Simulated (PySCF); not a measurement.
## Radial density of Th (thorium, neutral)

r2SCAN, [Rn] 5f1 6d2 7s1, one real determinant (an excited configuration). All numbers are calculated (PySCF 2.14, the spin-free X2C one-electron Hamiltonian (Gaussian nucleus), in cc-pVDZ-X2C (9s8p6d4f1g, 100 functions)).

| r (bohr) | 4πr²ρ (e/bohr) | 4πr²(ρα − ρβ) |
| --- | --- | --- |
| 0.0184 | 112.9 | -0.0014 |
| 0.0310 | 153.3 | 0.0025 |
| 0.0521 | 167.0 | 0.0127 |
| 0.0876 | 142.5 | 0.0314 |
| 0.147 | 151.7 | 0.0488 |
| 0.248 | 107.1 | 0.1539 |
| 0.417 | 80.22 | 0.0155 |
| 0.701 | 35.86 | 0.3155 |
| 1.18 | 14.01 | 0.5697 |
| 1.98 | 5.936 | 0.8244 |
| 3.34 | 1.358 | 0.9702 |
| 5.61 | 0.3160 | 0.3138 |
| 9.44 | 0.01105 | 0.0110 |

Densities and radii are taken from the X2C orbitals without a picture-change correction, which distorts them close to the nucleus.

⟨L²⟩ = 22.47 against 42 for a pure I term, so this real determinant mixes terms. Spin-orbit coupling, absent here, splits the open shell strongly.
